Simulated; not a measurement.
Values are calculated unless marked as measured or tabulated.
The mercury ion Hg2+, configuration [Xe] 4f14 5d9.75 6p0.25 (fractional occupations, a model configuration).

Level of theory: non-relativistic Kohn-Sham, PBE, spin-polarised, spherical densities, point nucleus; open shells are filled with parallel spins first (spin-orbit coupling, left out, can overturn this in heavy ions); relativity is left out, which matters for an element this heavy (a radial shooting solver on a logarithmic mesh with Libxc functionals).

Energy parts (hartree):
| part | energy |
|---|---|
| total | -18411.6927 |
| kinetic | 18407.3135 |
| electron-nucleus | -43790.8182 |
| Hartree | 7320.1727 |
| exchange-correlation | -348.3607 |

Orbitals (lengths in bohr, moments of r in powers of bohr; <r^-3> diverges for s and p1/2):
1s up: occ. 1; eigenvalue (hartree) -2757.635; <1/r> 79.45; <r> 0.01892
1s down: occ. 1; eigenvalue (hartree) -2757.635; <1/r> 79.45; <r> 0.01892
2s up: occ. 1; eigenvalue (hartree) -462.2286; <1/r> 18.71; <r> 0.07966
2s down: occ. 1; eigenvalue (hartree) -462.2277; <1/r> 18.71; <r> 0.07966
2p up: occ. 3; eigenvalue (hartree) -444.6581; <1/r> 18.75; <r^-3> 18140; <r> 0.06730
2p down: occ. 3; eigenvalue (hartree) -444.6574; <1/r> 18.75; <r^-3> 18140; <r> 0.06730
3s up: occ. 1; eigenvalue (hartree) -109.3560; <1/r> 7.259; <r> 0.2008
3s down: occ. 1; eigenvalue (hartree) -109.3556; <1/r> 7.259; <r> 0.2008
3p up: occ. 3; eigenvalue (hartree) -101.0476; <1/r> 7.215; <r^-3> 3964; <r> 0.1912
3p down: occ. 3; eigenvalue (hartree) -101.0472; <1/r> 7.215; <r^-3> 3964; <r> 0.1912
3d up: occ. 5; eigenvalue (hartree) -85.54571; <1/r> 7.148; <r^-3> 707.6; <r> 0.1669
3d down: occ. 5; eigenvalue (hartree) -85.54509; <1/r> 7.148; <r^-3> 707.6; <r> 0.1669
4s up: occ. 1; eigenvalue (hartree) -23.96912; <1/r> 3.181; <r> 0.4411
4s down: occ. 1; eigenvalue (hartree) -23.96840; <1/r> 3.181; <r> 0.4411
4p up: occ. 3; eigenvalue (hartree) -20.36359; <1/r> 3.095; <r^-3> 941.1; <r> 0.4447
4p down: occ. 3; eigenvalue (hartree) -20.36282; <1/r> 3.095; <r^-3> 941.1; <r> 0.4447
4d up: occ. 5; eigenvalue (hartree) -13.72615; <1/r> 2.915; <r^-3> 148.9; <r> 0.4515
4d down: occ. 5; eigenvalue (hartree) -13.72522; <1/r> 2.915; <r^-3> 148.9; <r> 0.4514
4f up: occ. 7; eigenvalue (hartree) -4.79968; <1/r> 2.580; <r^-3> 32.95; <r> 0.4714
4f down: occ. 7; eigenvalue (hartree) -4.79850; <1/r> 2.580; <r^-3> 32.95; <r> 0.4714
5s up: occ. 1; eigenvalue (hartree) -4.12332; <1/r> 1.329; <r> 1.000
5s down: occ. 1; eigenvalue (hartree) -4.11740; <1/r> 1.329; <r> 0.9998
5p up: occ. 3; eigenvalue (hartree) -2.96056; <1/r> 1.217; <r^-3> 163.0; <r> 1.083
5p down: occ. 3; eigenvalue (hartree) -2.95416; <1/r> 1.218; <r^-3> 163.2; <r> 1.082
5d up: occ. 5; eigenvalue (hartree) -1.13608; <1/r> 0.9261; <r^-3> 15.78; <r> 1.411
5d down: occ. 4.75; eigenvalue (hartree) -1.12819; <1/r> 0.9272; <r^-3> 15.82; <r> 1.409
6p up: occ. 0.25; eigenvalue (hartree) -0.54147; <1/r> 0.3929; <r^-3> 14.97; <r> 3.168
6p down: occ. 0; eigenvalue (hartree) -0.52721; <1/r> 0.3975; <r^-3> 15.40; <r> 3.127

The highest occupied level is 6p up at -14.734 eV. The electron density at the nucleus is 3.676e+05 e/bohr^3. The density falls to 0.001 e/bohr^3 at r = 3.58 bohr. Summed over all electrons, <r^2> = 44.18 bohr^2, which gives a Langevin (diamagnetic) susceptibility term of -35 x 10^-6 cm^3/mol. Virial ratio -V/T = 2.00024. The spin density at the nucleus is -0.1832 e/bohr^3 (1s -0.0102, 2s -0.0190, 3s -0.0138, 4s 0.0244, 5s -0.1646). Spin moment in Bohr magnetons: 0.5.

Run on one thread of a shared host, so times are rough (Arm Neoverse N1): 0.3 s of CPU time, 0.3 s wall, 14 iterations on 2587 mesh points.
